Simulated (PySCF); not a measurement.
Input for PySCF, for H2N–Se–F with the Se–F bond stretched to 2.4 times its relaxed length. The closed-shell RHF reference describes such a broken bond poorly, so its levels and charges aren't those of the normal molecule or of separated radicals:
```python
from pyscf import gto, scf, mcscf
import numpy

mol = gto.M(
    atom='''
Se    0.052173   -0.038633    0.420233
F     0.300186    3.556378   -2.268646
N    -0.331369   -1.288793   -0.766287
H     0.393039   -1.541775   -1.426268
H    -1.246939   -1.256751   -1.196459
''',
    basis='6-31g',
    charge=0,
    spin=0,
    verbose=4,
)

mf = scf.RHF(mol)
mf.kernel()
mc = mcscf.CASSCF(mf, 4, 2)
mc.fix_spin_(ss=0.0)
mc = mc.state_average_([0.5, 0.5])
mc.kernel()
```

### Question
What SCF-reference HOMO energy does SA2-CASSCF(2,4)/6-31G run with PySCF give?

### Answer
-7.63 eV

### Question
What nuclear repulsion energy does SA2-CASSCF(2,4)/6-31G give?

### Answer
138.3014 Eh

### Question
Give the SCF-reference Mulliken (on the basis functions themselves) charges in atom order at the level SA2-CASSCF(2,4)/6-31G.

### Answer
Se1 0.74, F2 -0.63, N3 -0.98, H4 0.43, H5 0.43

### Question
Predict the total energy of the lowest state from SA2-CASSCF(2,4)/6-31G.

### Answer
-2554.402468 Ha

### Question
Give the SCF-reference HOMO-LUMO gap at the level SA2-CASSCF(2,4)/6-31G.

### Answer
3.57 eV
